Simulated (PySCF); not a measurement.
Intended: H2Zn, charge -1, doublet, at the geometry of the source list (a state made from the parent by changing its charge; the spin is typed, not shown lowest) (in this run its highest filled SCF level lies above zero, so its values depend strongly on the basis, on diffuse functions most of all), HF/def2-SVP run with PySCF.

Here is a job for PySCF.
```python
from pyscf import gto, scf

mol = gto.M(
    atom='''
Zn   -0.000000   -0.000000   -0.000000
H     0.246400   -1.478000    0.079700
H    -0.246400    1.478000   -0.079700
''',
    basis='def2-svp',
    charge=-1,
    spin=1,
    verbose=4,
)

mf = scf.RHF(mol)
mf.kernel()
mf.analyze()
```

The log (banner, timings and long lists left out):

```
PySCF version 2.14.0

[INPUT] verbose = 4
[INPUT] num. atoms = 3
[INPUT] num. electrons = 33
[INPUT] charge = -1
[INPUT] spin (= nelec alpha-beta = 2S) = 1
[INPUT] symmetry False subgroup None
[INPUT] Mole.unit = angstrom
[INPUT] Symbol           X                Y                Z      unit          X                Y                Z       unit  Magmom
[...]
nuclear repulsion = 21.3361374944046
number of shells = 17
number of NR pGTOs = 87
number of NR cGTOs = 41
basis = def2-svp
ecp = {}

******** <class 'pyscf.scf.rohf.ROHF'> ********
method = ROHF
initial guess = minao
damping factor = 0
level_shift factor = 0
DIIS = <class 'pyscf.scf.diis.CDIIS'>
diis_start_cycle = 1
diis_space = 8
diis_damp = 0
SCF conv_tol = 1e-09
SCF conv_tol_grad = None
SCF max_cycles = 50
direct_scf = True
direct_scf_tol = 1e-13
num. doubly occ = 16  num. singly occ = 1
Set gradient conv threshold to 3.16228e-05
init E= -1778.18297155529
[...]
cycle= 1 E= -1778.54272364736  delta_E= -0.36  |g|= 0.135  |ddm|= 4.01
[...]
cycle= 2 E= -1778.56169838394  delta_E= -0.019  |g|= 0.0461  |ddm|=  1.3
[...]
cycle= 3 E= -1778.56505005981  delta_E= -0.00335  |g|= 0.0243  |ddm|= 0.666
[...]
cycle= 4 E= -1778.56563656166  delta_E= -0.000587  |g|= 0.00881  |ddm|= 0.256
[...]
cycle= 5 E= -1778.56589518325  delta_E= -0.000259  |g|= 0.00231  |ddm|= 0.261
[...]
cycle= 6 E= -1778.56592140235  delta_E= -2.62e-05  |g|= 0.00048  |ddm|= 0.106
[...]
cycle= 7 E= -1778.56592168671  delta_E= -2.84e-07  |g|= 7.47e-05  |ddm|= 0.0128
[...]
cycle= 8 E= -1778.56592169986  delta_E= -1.32e-08  |g|= 9.52e-06  |ddm|= 0.00231
[...]
cycle= 9 E= -1778.56592169991  delta_E= -4.25e-11  |g|= 1.62e-06  |ddm|= 2.5e-05
[...]
Extra cycle  E= -1778.56592169992  delta_E= -1.09e-11  |g|= 9.31e-07  |ddm|= 2.38e-05
converged SCF energy = -1778.56592169992
**** SCF Summaries ****
Total Energy =                       -1778.565921699916544
Nuclear Repulsion Energy =              21.336137494404621
One-electron Energy =                -2533.251872942795671
Two-electron Energy =                  733.349813748474617
Two-electron Coulomb Energy =          803.858920260292848
DFT Exchange-Correlation Energy =      -70.509106511818231
HOMO-LUMO gap [eV] =                     4.876325702449633
**** MO energy ****
                Roothaan           | alpha              | beta
[...]
 ** Mulliken pop on meta-lowdin orthogonal AOs  **
 ** Mulliken pop  **
 ** Mulliken atomic charges  **
charge of    0Zn =      0.22986
charge of    1H =     -0.61493
charge of    2H =     -0.61493

WARN: System has nonzero charge -1; the dipole moment is origin-dependent.
Location of origin: [0. 0. 0.]

Dipole moment(X, Y, Z, Debye):  0.00000, -0.00000,  0.00000
```

**Question.** Find the mistake and give the fix.

**Answer.** A restricted method was typed for an open shell. The run ends without an error, but with the result of another method (restricted open-shell): -1778.56592 Eh against -1778.56673 Eh for the correct input (0.504 kcal/mol). Mend: use the unrestricted one.
```diff
-mf = scf.RHF(mol)
+mf = scf.UHF(mol)
 mf.kernel()
```
